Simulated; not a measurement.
Values are calculated unless marked as measured or tabulated.
The berkelium ion Bk59+, 38 electrons, occupied as [Kr] 4d2.

Level of theory: Dirac Kohn-Sham, relativistic LDA (MacDonald-Vosko exchange, VWN5 correlation), spin-unpolarised, spherical densities, finite nucleus; open shells fill j = l - 1/2 first; Fermi nuclear charge, rms radius 5.82 fm (estimated from 0.836 A^(1/3) + 0.57 fm) (a radial shooting solver on a logarithmic mesh with Libxc functionals).

Energy parts (eV):
total: -797575.05
kinetic: 1019058.72
electron-nucleus: -1951923.33
Hartree: 143211.07
exchange-correlation: -7921.50

Orbitals (lengths in bohr, moments of r in powers of bohr):
| orbital | occ. | eigenvalue (eV) | <r^2> |
|---|---|---|---|
| 1s1/2 | 2 | -134028.4 | 0.0002273 |
| 2s1/2 | 2 | -28310.54 | 0.003309 |
| 2p1/2 | 2 | -27507.43 | 0.002249 |
| 2p3/2 | 4 | -22588.50 | 0.003399 |
| 3s1/2 | 2 | -9665.900 | 0.02092 |
| 3p1/2 | 2 | -9304.959 | 0.01861 |
| 3p3/2 | 4 | -8118.066 | 0.02420 |
| 3d3/2 | 4 | -7564.685 | 0.01789 |
| 3d5/2 | 6 | -7327.057 | 0.01934 |
| 4s1/2 | 2 | -4562.610 | 0.08270 |
| 4p1/2 | 2 | -4400.241 | 0.08006 |
| 4p3/2 | 4 | -3999.969 | 0.09685 |
| 4d3/2 | 2 | -3755.768 | 0.08878 |
| 4d5/2 | 0 | -3674.933 | 0.09323 |
| 5s1/2 | 0 | -2641.488 | 0.2370 |
| 5p1/2 | 0 | -2562.037 | 0.2365 |
| 5p3/2 | 0 | -2382.773 | 0.2736 |

The highest occupied level is 4d3/2 at -3755.8 eV. The electron density at the nucleus is 9.278e+06 e/bohr^3. The density falls to 0.001 e/bohr^3 at r = 0.77 bohr. For comparison, the ionisation energy in NIST's Atomic Spectra Database is 3797 eV (theoretical). In exact Kohn-Sham theory the highest level is minus the ionisation energy, but local and semilocal functionals leave it too shallow, through self-interaction and a potential that decays too fast; potentials with the right tail come closer. Summed over all electrons, <r^2> = 1.279 bohr^2, which gives a Langevin (diamagnetic) susceptibility term of -1.01 x 10^-6 cm^3/mol.

Beside tabulated values, note that spin-unpolarised runs miss the spin-polarisation part of the exchange energy of open shells.

Cost: the calculation behind this took 0.09 s (wall time) on one thread (processor not recorded).
